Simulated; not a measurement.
Start from `CC(F)[SiH3]` and change one atom or group to get `CC(F)C=[Se]`.

PBE0-D4/def2-TZVP geometries, multiplicity 1. Each molecule was computed in one conformer, which needn't be the lowest.

Scalar relativity is left out up to krypton.

```
                                        property  `CC(F)[SiH3]`
              HOMO energy (PBE0/def2-TZVPP) / eV          -8.34
           LUMO energy (ωB97M-V/def2-TZVPP) / eV           2.10
size of the dipole moment (B3LYP/def2-TZVPP) / D           1.70
             HOMO energy (B3LYP/def2-TZVPP) / eV          -8.15
               HOMO energy (PBE/def2-TZVPP) / eV          -6.90
           HOMO–LUMO gap (B3LYP/def2-TZVPP) / eV           8.45
```

Question: Give the same properties after the change, and the shifts. (Best estimate.)

Answer: The calculation gave: 
```tsv
property	`CC(F)C=[Se]`	shift
HOMO energy (PBE0/def2-TZVPP) / eV	-6.31	2.03
LUMO energy (ωB97M-V/def2-TZVPP) / eV	-0.48	-2.58
size of the dipole moment (B3LYP/def2-TZVPP) / D	3.07	1.37
HOMO energy (B3LYP/def2-TZVPP) / eV	-6.08	2.07
HOMO energy (PBE/def2-TZVPP) / eV	-5.14	1.76
HOMO–LUMO gap (B3LYP/def2-TZVPP) / eV	3.33	-5.12
```

With PBE0 the HOMO rises by 2.03 eV and the LUMO falls by 3.11 eV, so the gap narrows by about 5.14 eV. PBE moves the HOMO by 1.76 eV and ωB97M-V by 2.12 eV. Dipoles are sizes alone; their direction can turn.

B3LYP here is the variant with VWN-RPA as its local correlation; programs differ in this.

Spin–orbit coupling is left out; it splits and shifts lone-pair levels of the heavy atoms by tenths of an eV.

Positive LUMOs are unbound, so they and the gaps depend on the basis.

Wall-clock times of runs on species here (10 to 11 atoms): PBE0-D4/def2-TZVPP single point (2 runs), 2.6 to 4.3 s each on 2 to 4 threads; wB97M-V/def2-TZVPP single point (2 runs), 11 to 18 s each on 2 to 4 threads; B97M-V/def2-TZVPP single point, 15 s on 2 threads; PBE0-D4/def2-TZVP relaxation (2 runs), 18 to 29 s each on 2 to 4 threads; PBE0-D4/def2-TZVP vibrational analysis, 3.2 min on 2 threads. They ran on Arm Neoverse V1 or Arm Neoverse V2. The hosts were shared, so the times are rough. The program was a development build.
